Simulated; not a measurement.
Species: neutral niobium. Configuration: [Kr] 4d4 5s1. Calculated with a radial shooting solver on a logarithmic mesh with Libxc functionals: scalar-relativistic Kohn-Sham, PBE, spin-polarised, spherical densities, finite nucleus; open shells are filled with parallel spins first (spin-orbit coupling, left out, can overturn this in heavy ions); Fermi nuclear charge, rms radius 4.324 fm.

Unscreened Slater integrals over Kohn-Sham orbitals (hartree). They are taken over the spin-up orbitals.

F0(4d,4d): 0.42339
F2(4d,4d): 0.20207
F4(4d,4d): 0.12868
F0(4d,5s): 0.29555
G2(4d,5s): 0.077471
F0(4d,4p): 0.51502
F2(4d,4p): 0.23197
G1(4d,4p): 0.27812
G3(4d,4p): 0.16719
F0(4d,4s): 0.53130
G2(4d,4s): 0.18940
F0(5s,5s): 0.25030
F0(5s,4p): 0.31868
G1(5s,4p): 0.020253
F0(5s,4s): 0.32195
G0(5s,4s): 0.012492
F0(4p,4p): 0.68816
F2(4p,4p): 0.36081
F0(4p,4s): 0.72671
G1(4p,4s): 0.49049
F0(4s,4s): 0.77324

Derived for the open shells (J is the average intra-shell exchange parameter used in DFT+U). 4d: Racah B = F2/49 - 5 F4/441 = 0.002665 hartree, C = 35 F4/441 = 0.01021 hartree, C/B = 3.83, F4/F2 = 0.637, J = (F2 + F4)/14 = 0.02363 hartree.

The run behind this took 0.26 s on one thread (processor not recorded).
